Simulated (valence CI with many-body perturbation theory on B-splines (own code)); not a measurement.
# Lv⁶⁷⁺: E2, M1 decay

Level of theory: configuration interaction combined with many-body perturbation theory (CI+MBPT): three valence electrons over a frozen Dirac-Fock core [Kr] 4d10, radial functions for each j: 8 s, 8 p, 9 d, 9 f, 6 g, 3 h, 2 i, with the one-electron correlation potential Σ1 (screened to all orders), the two-electron term Σ2, the three-electron term Σ3, Breit, model QED; selected single and double excitations, second order for the rest, scaled by the run's own slope (own B-spline code, finite nucleus).

No measured spectrum was set against this ion. As an estimate, large intervals hold to a few tenths of a per cent, small ones and those within an open d or f shell to about a per cent. Core correlation moves these levels by up to 13000 cm⁻¹, and in measured spectra 5 to 20 % of such shifts remained as error; rates that hang on mixing are uncertain with them. Only levels of the ground parity were solved; by the run's estimate the other parity begins above the list, which can be wrong where configurations are misplaced. The start configuration was taken from a lighter ion of the sequence.

Lines 51 to 100 of 120 in falling wavelength, among levels below 1613100 cm⁻¹, chosen from the decays that carry over 1 % of a level's rate. Wavelengths and rates use the calculated energies. Electric multipoles are in the length gauge, E1 and E2 with the static RPA response of the core. S is in atomic units (e²a₀⁴ for E2 and M2, e²a₀⁶ for E3), for M1 in squared Bohr magnetons. Weak lines are less certain than strong ones. Lines between different terms over intervals too small for the method are left out, as are lines whose strength nearly cancels. The highest levels of a list are the least certain.

Levels are named by their leading jj configuration (3d3/2^4 stands for four electrons in 3d with j = 3/2), which in mixed levels can hold well under half, so a name can repeat and another be missing. Letters in brackets count levels of one name in rising energy.

```csv
λ vac (nm),Upper,Lower,Type,A (s⁻¹),S (a.u.)
23.26,(4f5/2 4f7/2^2) J=7/2 [a],(4f5/2^2 4f7/2) J=7/2 [a],M1,5.27e+05,1.97e+00
23.24,(4f5/2 4f7/2^2) J=15/2,(4f5/2^2 4f7/2) J=13/2,M1,7.30e+05,5.44e+00
23.18,(4f5/2 4f7/2^2) J=11/2 [a],(4f5/2^2 4f7/2) J=13/2,M1,9.28e+04,5.14e-01
23.09,(4f5/2 4f7/2^2) J=7/2 [a],(4f5/2^2 4f7/2) J=5/2 [a],M1,1.56e+06,5.70e+00
22.80,(4f5/2 4f7/2^2) J=7/2 [b],(4f5/2^2 4f7/2) J=9/2 [b],M1,2.56e+04,8.99e-02
22.73,(4f7/2^3) J=11/2,(4f5/2 4f7/2^2) J=9/2 [b],M1,1.07e+06,5.58e+00
22.60,(4f5/2 4f7/2^2) J=3/2 [a],(4f5/2^2 4f7/2) J=3/2 [a],M1,1.88e+06,3.21e+00
22.42,(4f5/2 4f7/2^2) J=3/2 [a],(4f5/2^2 4f7/2) J=5/2 [a],M1,2.66e+05,4.44e-01
22.36,(4f7/2^3) J=3/2,(4f5/2 4f7/2^2) J=5/2 [a],M1,1.04e+06,1.72e+00
22.34,(4f5/2 4f7/2^2) J=13/2 [a],(4f5/2^2 4f7/2) J=11/2 [a],M1,2.76e+06,1.60e+01
22.25,(4f7/2^3) J=9/2,(4f5/2 4f7/2^2) J=7/2 [a],M1,1.30e+06,5.31e+00
22.16,(4f5/2 4f7/2^2) J=3/2 [b],(4f5/2^2 4f7/2) J=3/2 [b],M1,5.77e+05,9.31e-01
22.13,(4f5/2 4f7/2^2) J=3/2 [b],(4f5/2^2 4f7/2) J=1/2,M1,1.22e+06,1.96e+00
22.10,(4f5/2 4f7/2^2) J=3/2 [b],(4f5/2^2 4f7/2) J=5/2 [b],M1,3.60e+05,5.77e-01
22.08,(4f5/2 4f7/2^2) J=9/2 [a],(4f5/2^2 4f7/2) J=9/2 [a],M1,1.66e+06,6.61e+00
22.05,(4f7/2^3) J=9/2,(4f5/2 4f7/2^2) J=11/2 [a],M1,3.57e+05,1.42e+00
21.78,(4f5/2^2 4f7/2) J=9/2 [a],(4f5/2^3) J=9/2,M1,1.13e+06,4.32e+00
21.61,(4f5/2 4f7/2^2) J=13/2 [b],(4f5/2^2 4f7/2) J=15/2,M1,1.09e+05,5.70e-01
21.49,(4f5/2 4f7/2^2) J=5/2 [b],(4f5/2^2 4f7/2) J=3/2 [b],M1,5.47e+05,1.21e+00
21.49,(4f5/2 4f7/2^2) J=11/2 [a],(4f5/2^2 4f7/2) J=9/2 [a],M1,9.10e+05,4.02e+00
21.46,(4f7/2^3) J=9/2,(4f5/2 4f7/2^2) J=9/2 [a],M1,1.26e+06,4.61e+00
21.43,(4f5/2 4f7/2^2) J=5/2 [b],(4f5/2^2 4f7/2) J=5/2 [b],M1,1.20e+06,2.63e+00
21.33,(4f5/2 4f7/2^2) J=9/2 [b],(4f5/2^2 4f7/2) J=7/2 [a],M1,1.98e+05,7.11e-01
21.32,(4f5/2 4f7/2^2) J=5/2 [a],(4f5/2^2 4f7/2) J=3/2 [a],M1,4.85e+05,1.05e+00
21.30,(4f5/2 4f7/2^2) J=7/2 [a],(4f5/2^2 4f7/2) J=9/2 [a],M1,4.58e+04,1.31e-01
21.30,(4f5/2 4f7/2^2) J=5/2 [a],(4f5/2^2 4f7/2) J=7/2 [a],M1,4.00e+05,8.60e-01
21.26,(4f7/2^3) J=15/2,(4f5/2 4f7/2^2) J=13/2 [a],M1,2.13e+06,1.21e+01
21.20,(4f5/2 4f7/2^2) J=17/2,(4f5/2^2 4f7/2) J=15/2,M1,7.35e+05,4.67e+00
21.16,(4f5/2 4f7/2^2) J=5/2 [a],(4f5/2^2 4f7/2) J=5/2 [a],M1,1.72e+05,3.63e-01
21.10,(4f7/2^3) J=3/2,(4f5/2 4f7/2^2) J=3/2 [a],M1,1.67e+06,2.32e+00
21.06,(4f5/2 4f7/2^2) J=9/2 [c],(4f5/2^2 4f7/2) J=9/2 [b],M1,3.37e+05,1.17e+00
21.04,(4f5/2^2 4f7/2) J=5/2 [b],(4f5/2^3) J=3/2,M1,4.79e+05,9.93e-01
21.01,(4f5/2^2 4f7/2) J=1/2,(4f5/2^3) J=3/2,M1,8.62e+05,5.93e-01
20.98,(4f5/2^2 4f7/2) J=3/2 [b],(4f5/2^3) J=3/2,M1,1.18e+04,1.61e-02
20.90,(4f5/2 4f7/2^2) J=5/2 [c],(4f5/2^2 4f7/2) J=7/2 [c],M1,9.78e+05,1.99e+00
20.80,(4f5/2 4f7/2^2) J=7/2 [b],(4f5/2^2 4f7/2) J=5/2 [b],M1,1.22e+06,3.26e+00
20.71,(4f7/2^3) J=11/2,(4f5/2 4f7/2^2) J=11/2 [a],M1,5.04e+05,1.99e+00
20.52,(4f5/2 4f7/2^2) J=5/2 [b],(4f5/2^2 4f7/2) J=7/2 [b],M1,4.89e+05,9.39e-01
20.37,(4f5/2 4f7/2^2) J=1/2,(4f5/2^2 4f7/2) J=3/2 [a],M1,8.93e+04,5.60e-02
20.28,(4f5/2^2 4f7/2) J=13/2,(4f5/2^3) J=9/2,E2,1.46e+02,6.25e-04
20.19,(4f7/2^3) J=11/2,(4f5/2 4f7/2^2) J=9/2 [a],M1,5.71e+05,2.09e+00
20.18,(4f5/2 4f7/2^2) J=9/2 [a],(4f5/2^2 4f7/2) J=11/2 [a],M1,2.42e+05,7.37e-01
20.08,(4f5/2 4f7/2^2) J=11/2 [b],(4f5/2^2 4f7/2) J=13/2,M1,1.17e+05,4.22e-01
20.06,(4f5/2^2 4f7/2) J=7/2 [a],(4f5/2^3) J=9/2,M1,2.77e+05,6.62e-01
19.98,(4f5/2 4f7/2^2) J=13/2 [b],(4f5/2^2 4f7/2) J=13/2,M1,3.37e+05,1.40e+00
19.94,(4f5/2 4f7/2^2) J=7/2 [b],(4f5/2^2 4f7/2) J=7/2 [b],M1,1.73e+05,4.06e-01
19.69,(4f5/2 4f7/2^2) J=11/2 [a],(4f5/2^2 4f7/2) J=11/2 [a],M1,3.15e+05,1.07e+00
19.61,(4f5/2 4f7/2^2) J=7/2 [c],(4f5/2^2 4f7/2) J=9/2 [b],M1,6.36e+05,1.42e+00
19.45,(4f5/2 4f7/2^2) J=9/2 [c],(4f5/2^2 4f7/2) J=11/2 [b],M1,4.12e+05,1.12e+00
19.23,(4f5/2 4f7/2^2) J=3/2 [b],(4f5/2^2 4f7/2) J=5/2 [a],M1,3.92e+05,4.13e-01
```

Run time: the calculation behind this took 79 s on one thread of Intel Xeon at 2.3 GHz. The host was shared, so the time is rough.
